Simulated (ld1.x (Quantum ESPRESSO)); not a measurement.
# Pseudopotential generation for actinium: TM, PBE, scalar-relativistic.

ld1.x (Quantum ESPRESSO) 7.5 input, shortened:

```
&input
   title='Ac', zed=89., rel=1, dft='PBE', iswitch=3,
   config='[Rn] 5f-2 6d1 7s2 7p0'
 /
 &inputp
   pseudotype=2, tm=.true., lloc=3,
   nlcc=.true., rcore=1.25
 /
4
6S  1  0   2.00   0.00  2.30  2.30  0.0
6P  2  1   6.00   0.00  2.25  2.25  0.0
6D  3  2   1.00   0.00  4.20  4.20  0.0
5F  4  3  -2.00   0.35  4.00  4.00  0.0
 &test
   configts(1)='6s2 6p6 6d1 7s2 7p0'
 /
```

Occupied shells without a wave of their own: 7s. They enter only through the test configuration that unscreens the potential, and ld1.x also counts them in the model core charge.

All-electron outer shells of the reference configuration (PBE, scalar-relativistic, ld1.x):

| shell | level (eV) | outermost node (bohr) | outermost maximum (bohr) |
| --- | --- | --- | --- |
| 5p | -175.13 | 0.43 | 0.75 |
| 5d | -80.13 | 0.45 | 0.86 |
| 6s | -40.59 | 0.84 | 1.45 |
| 6p | -20.12 | 0.95 | 1.75 |
| 7s | -3.94 | 1.90 | 3.76 |
| 6d | -2.25 | 1.17 | 2.65 |
| 7p | -1.18 | 2.40 | 5.20 |

(1) Does the generator finish with these settings?

Answers

(1) No. ld1.x (Quantum ESPRESSO) 7.5 stopped with "run_pseudo: Errors in PS-KS equation": the pseudo-atom solver did not find the valence states with the expected number of nodes, which is the usual sign of a ghost state. Before that it printed "Warning: n=1, l=0 expected 0 nodes, found 1".

Cost: the run behind this lasted 0.81 s of wall time on one thread (processor not recorded).
